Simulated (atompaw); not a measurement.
plutonium PAW (atompaw): all-electron and pseudo phase curves

Pu, PAW, made with atompaw 4.2.0.5 (LDA (PW92), scalar-relativistic). Core [Xe] 4f14 5d10, reference 5f6 6s2 6p6 6d0 7s0 7p0 (charge +2). Waves: 6s (bound): rc 2.15 bohr; 7s (bound, empty): rc 2.10 bohr; 6p (bound): rc 2.90 bohr; 7p (bound, empty): rc 2.45 bohr; 6d (bound, empty): rc 3.00 bohr; 6d channel at 4.4 Ry: rc 3.00 bohr; 5f (bound): rc 3.00 bohr; 5f channel at -0.25 Ry: rc 3.00 bohr. Local part: bessel scheme, radius 2.10 bohr. Core correction: smooth core density matched at 1.55 bohr. Augmentation charge: gaussian compensation charge, radius 2.65 bohr; PAW radius 3.00 bohr; waves and projectors: custom polynom2 7 10 vanderbiltortho.

The phase is arctan(r·u′/u) with u = r·R(r), unwrapped; energies in Ry, scanned from -7 to 5 Ry. A pole is an energy at which the radial function vanishes at the test radius. The pseudo phase is shifted by a multiple of π to meet the all-electron one at the reference energy, and phase errors are pseudo minus all-electron; the curves can meet again beyond the range given. Levels narrower than the energy grid can be missing from the lists of poles.

```
channel  radius (bohr)  reference energy (Ry)  poles, all-electron       poles, pseudo  unbroken range about the reference energy with phases within 0.05 rad  phase error 1 Ry above the reference energy (rad)
      s           3.01                  -1.08          -4.57, 1.38         -4.57, 1.36                                                              below 3.6                                             -0.001
      p           3.01                  -0.71          -2.43, 3.20  -2.43, -0.22, 4.88                                                             below -0.3                                             -2.858
      d           3.01                  -0.98                -0.05                0.04                                                              below 1.2                                             +0.019
      f           3.01                  -1.14          -1.04, 2.97               -1.04                                                              below 0.5                                             +0.000
```

Note: ghost state, extra bound levels that the all-electron valence spectrum of the same l lacks: p at -2.96 eV. A true bound ghost makes a file unfit for plane-wave use.

Phases in the s channel:

```tsv
E (Ry)	all-electron	pseudo
-7.00	1.421	1.421
-6.76	1.417	1.417
-6.52	1.413	1.413
-6.28	1.407	1.407
-6.04	1.401	1.401
-5.80	1.395	1.395
-5.56	1.386	1.386
-5.32	1.374	1.374
-5.08	1.354	1.354
-4.84	1.297	1.297
-4.60	-1.458	-1.458
-4.36	-1.714	-1.714
-4.12	-1.749	-1.749
-3.88	-1.769	-1.769
-3.64	-1.787	-1.787
-3.40	-1.804	-1.804
-3.16	-1.824	-1.824
-2.92	-1.847	-1.847
-2.68	-1.875	-1.875
-2.44	-1.910	-1.910
-2.20	-1.958	-1.958
-1.96	-2.024	-2.024
-1.72	-2.125	-2.125
-1.48	-2.292	-2.292
-1.24	-2.601	-2.601
-1.00	-3.150	-3.150
-0.76	-3.761	-3.761
-0.52	-4.140	-4.140
-0.28	-4.342	-4.343
-0.04	-4.461	-4.461
0.20	-4.537	-4.538
0.44	-4.591	-4.592
0.68	-4.632	-4.633
0.92	-4.664	-4.665
1.16	-4.691	-4.693
1.40	-4.714	-4.716
1.64	-4.735	-4.738
1.88	-4.755	-4.758
2.12	-4.774	-4.779
2.36	-4.793	-4.800
2.60	-4.812	-4.822
2.84	-4.834	-4.847
3.08	-4.858	-4.877
3.32	-4.887	-4.915
3.56	-4.921	-4.966
3.80	-4.967	-5.042
4.04	-5.030	-5.171
4.28	-5.124	-5.436
4.52	-5.284	-6.067
4.76	-5.590	-6.924
5.00	-6.183	-7.346
```

The phases are scanned on a grid, which can step over a narrow ghost, so a range of agreement may be shorter than given.

The atompaw run behind this needed 15 s on one thread (processor not recorded).
